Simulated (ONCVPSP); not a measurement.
## Pseudopotential generation for fermium (Fm): ONCV, PBE, fully relativistic.

| Item | Value |
| --- | --- |
| Element | fermium |
| Generator | ONCVPSP 4.0.1 |
| Type | optimised norm-conserving Vanderbilt (ONCV) |
| Functional | PBE |
| Relativity | fully relativistic |
| Frozen core | [Rn] 5f11 |
| Valence charge | 3 |
| Reference configuration | 6d1 7s2 |
| Partial waves | 7s: rc 2.30 bohr, ncon 5, nbas 9, qcut 2.9 1/bohr, 2 projectors, debl 2.8 Ha; p scattering state at 0.3 Ha: rc 2.55 bohr, ncon 3, nbas 6, qcut 3.6 1/bohr, 1 projector; 6d: rc 2.70 bohr, ncon 4, nbas 9, qcut 3.2 1/bohr, 1 projector |
| Local potential | polynomial inside 1.60 bohr (lpopt 5, dvloc0 4 Ha) |
| Core correction | Teter function, fcfact 5.5, rcfact 1.2 |

Open shells are filled in proportion to 2j + 1.

All-electron outer shells of the reference configuration (PBE, scalar-relativistic, ld1.x):

```
shell  level (eV)  outermost node (bohr)  outermost maximum (bohr)
   5f       -9.73                   0.37                      0.81
   7s       -4.88                   1.48                      3.03
   6d       -1.60                   0.90                      2.16
```

Q: Does this generation succeed?

A: No. ONCVPSP 4.0.1 stopped with "optimize: ERROR ps0norm > uunorm, code will stop": the continuity conditions at rc already need more norm inside rc than the all-electron wave has, so norm conservation cannot be met. It happened in the s channel.

The ONCVPSP run behind this lasted 0.52 s of wall time on one thread (processor not recorded).
